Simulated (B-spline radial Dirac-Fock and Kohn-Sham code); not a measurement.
## Cf²⁺: non-radiative channels of the 4s vacancy

System: the Cf²⁺ ion, 1s2 2s2 2p6 3s2 3p6 3d10 4s2 4p6 4d10 4f14 5s2 5p6 5d10 5f10 6s2 6p6, inside a Watson sphere of charge -2 and radius 2 Å (a model of the Madelung potential; inside it an electron's potential energy is raised by 14.4 eV).

Method: independent-particle rates on relativistic LDA orbitals of the hole state (multipoles up to L = 3, Coulomb Auger matrix elements, transition energies from Dirac-Fock). Computed with an atomic code on a B-spline grid. Kinetic energies are configuration averages from the vacuum level; the two-hole energies are estimated from single-hole states.

| transition | kinetic energy (eV) | width (meV) | share (%) |
| --- | --- | --- | --- |
| N1-N2O4 | 23.94 | 1470 | 9.4 |
| N1-N2O5 | 36.56 | 2260 | 14.4 |
| N1-N3O1 | 72.76 | 777 | 4.9 |
| N1-N3O2 | 152.2 | 983 | 6.3 |
| N1-N2O6 | 165.7 | 677 | 4.3 |
| N1-N2O7 | 167.5 | 738 | 4.7 |
| N1-N3O3 | 237.9 | 756 | 4.8 |
| N1-N3O4 | 356.8 | 636 | 4.0 |
| N1-N3O5 | 369.9 | 787 | 5.0 |
| N1-N7O1 | 846.9 | 524 | 3.3 |

Coster-Kronig rates are the weakest part of this model and often come out 1.5 to 2.5 times too large. The listed channels hold 61 % of the non-radiative rate. Summed by principal shells, of 15.7 eV in all: NNO 80.8 %, NNP 8.5 %, NNN 7.2 %, NOO 3.0 %, NOP 0.5 %.
